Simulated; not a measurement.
Values are calculated unless marked as measured or tabulated.
A nucleus of charge 89.5 with 89 electrons, configuration [Rn] 6d1 7s2. Code: a radial shooting solver on a logarithmic mesh with Libxc functionals. Model: scalar-relativistic Kohn-Sham, r2SCAN, spin-polarised, spherical densities, finite nucleus; open shells are filled with parallel spins first (spin-orbit coupling, left out, can overturn this in heavy ions); meta-GGA in the generalised Kohn-Sham scheme; Fermi nuclear charge, rms radius 5.6697 fm.

Normalised radial functions P(r) = r R(r), r in bohr:

```
   r/bohr * 7s up, o 6d down (the largest magnitude, 0.607, reaches the edge; | marks zero, & curves that meet)
 0.001462                             o*
 0.001715                             o*
 0.002013                             o*
 0.002362                             o *
 0.002772                             o *
 0.003227                             o *
 0.003787                             o *
 0.004444                             o *
 0.005215                             o *
  0.00612                             o *
 0.007182                             o *
 0.008428                             o *
  0.00989                             o *
  0.01161                             o*
  0.01362                             o*
  0.01598                             &
  0.01876                            *|o
  0.02201                            *|o
  0.02583                           * |o
  0.03031                          *  | o
  0.03557                          *  | o
  0.04174                          *  |  o
  0.04899                           * |   o
  0.05749                            *|   o
  0.06746                             *    o
  0.07917                             | *   o
  0.09216                             |  *  o
   0.1082                             |   *o
   0.1269                             |   &
   0.1489                             |o*
   0.1748                           o*|
   0.2051                        o*   |
   0.2407                      o*     |
   0.2825                     o *     |
   0.3315                      o   *  |
    0.389                          o  |*
   0.4565                             | o   *
   0.5357                             |      o *
   0.6286                             |       *  o
   0.7377                             |  *         o
   0.8657                          *  |          o
    1.016                   *         |     o
    1.192                *          o |
    1.399                 *o          |
    1.642           o          *      |
    1.927     o                       | *
    2.261  o                          |           *
    2.632  o                          |                   *
    3.089    o                        |                        *
    3.625       o                     |                         *
    4.254           o                 |                       *
    4.992                o            |                  *
    5.858                    o        |            *
    6.874                        o    |       *
    8.067                          o  |   *
    9.467                            o| *
    11.11                             o*
    13.04                             &
```

7s up: eigenvalue -7.096 eV, 6 radial nodes at r = 0.0162, 0.0660, 0.169, 0.373, 0.803, 1.86 bohr, <r> = 3.96 bohr, 90 % of the charge inside 5.69 bohr. 6d down (empty): eigenvalue -5.094 eV, 3 radial nodes at r = 0.161, 0.435, 1.15 bohr, <r> = 3.17 bohr, 90 % of the charge inside 4.92 bohr.

Timing: the run behind this took 0.29 s (wall time) on one thread (processor not recorded).
